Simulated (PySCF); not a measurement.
**Correlation energy of Cf⁶²⁺ (californium, charge +62)**

Starting occupation: [Kr]. Computed with PySCF 2.14 in an uncontracted even-tempered set (18 s from 4.9 bohr⁻², ratio 2.6; 16 p from 6.3 bohr⁻², ratio 2.6; 11 d from 6.3 bohr⁻², ratio 2.6; 5 f from 6.5 bohr⁻², ratio 2.8), with X2C-1e with screened-nucleus spin-orbit coupling, Gaussian nucleus. Frozen: [Ar] 3d10; 8 electrons correlated; the 112 highest virtual spinors left out.

MP2 pair energies summed by pair of shells (mhartree):

```csv
pair,energy,share (%)
4p3/2-4p3/2,-141.47,42.4
4p1/2-4p3/2,-105.94,31.7
4p3/2-4s1/2,-32.39,9.7
4p1/2-4p1/2,-26.16,7.8
4p1/2-4s1/2,-16.41,4.9
4s1/2-4s1/2,-11.30,3.4
```

Total MP2 correlation energy: -333.67 mhartree.

The virtual space was cut to 74 spinors, which keep -329.22 of the -333.67 mhartree of MP2 correlation.

| level | correlation energy (mhartree) |
| --- | --- |
| CCSD | -346.67 |
| (T) | -1.32 |
| CCSD(T) | -347.99 |

Diagnostics: T1 = 8.1e-05, largest double amplitude 0.028.

Question: Is a single reference adequate?

Answer: Yes: T1 lies below 0.03 and no double amplitude reaches 0.07.

At this charge the one-electron X2C treatment keeps the bare 1/r₁₂, with no two-electron picture change or Breit term. The effect here is smaller than on the frozen 1s shell.

Timing: of two timed runs behind this, the shorter took 4.2 s of wall time and the longer 61 s, on one thread of Arm Neoverse V2. The hosts were shared with other jobs, which can slow a run. Work shared with other runs, such as the integrals, isn't counted.
